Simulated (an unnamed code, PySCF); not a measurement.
Si(H)2(vinyl)(OMe) (C₃H₈OSi), SMILES C=C[SiH2]OC. Atoms are numbered in the order given.

```xyz
13

Si     0.0404    -0.7486     0.3713
C     -1.7586    -0.3916     0.0576
C     -2.1575     0.7415    -0.5318
O      0.8817     0.5670    -0.2133
C      2.2821     0.6838    -0.1627
H      0.3172    -0.9350     1.8304
H      0.4818    -1.9981    -0.3246
H     -2.5175    -1.1256     0.3613
H     -3.2158     0.9592    -0.7202
H     -1.4304     1.4978    -0.8490
H      2.6588     0.6629     0.8773
H      2.5745     1.6452    -0.6130
H      2.7825    -0.1260    -0.7265
```
Charge 0, spin multiplicity 1.

Coordinates come from a ωB97X-D3(BJ)/def2-SVP optimisation. Other conformers were not sampled.

Two levels are set side by side: PBE-D3(BJ)/def2-SVP (unnamed code) and ωB97X-D3(BJ)/def2-SVP (PySCF). Each level has its own optimised geometry; the coordinates shown are those of the second. Frequencies come from the Hessian of PySCF at each geometry. Differences are taken from unrounded values.

| quantity | ωB97X-D3(BJ) | PBE-D3(BJ) | PBE-D3(BJ) minus ωB97X-D3(BJ) |
|---|---|---|---|
| mean bond length (Å) | 1.323 | 1.332 | 0.010 |
| bond Si1–C2 (Å) | 1.861 | 1.867 | 0.006 |
| bond Si1–O4 (Å) | 1.667 | 1.683 | 0.015 |
| bond C2–C3 (Å) | 1.338 | 1.348 | 0.010 |
| bond O4–C5 (Å) | 1.406 | 1.412 | 0.006 |
| bond Si1–H6 (Å) | 1.497 | 1.511 | 0.015 |
| bond Si1–H7 (Å) | 1.497 | 1.511 | 0.015 |
| bond C2–H8 (Å) | 1.099 | 1.106 | 0.008 |
| bond C3–H9 (Å) | 1.097 | 1.104 | 0.007 |
| bond C3–H10 (Å) | 1.096 | 1.103 | 0.007 |
| bond C5–H11 (Å) | 1.106 | 1.116 | 0.009 |
| bond C5–H12 (Å) | 1.101 | 1.110 | 0.009 |
| bond C5–H13 (Å) | 1.106 | 1.116 | 0.009 |
| highest harmonic wavenumber (cm⁻¹) | 3253 | 3151 | -102 |
| mean harmonic wavenumber (cm⁻¹) | 1370 | 1311 | -59 |
| zero-point energy (kcal/mol) | 64.62 | 61.86 | -2.76 |

GGA bonds tend to be longer and softer than those of functionals with exact exchange. Differences between two approximate levels are no errors against the true value.
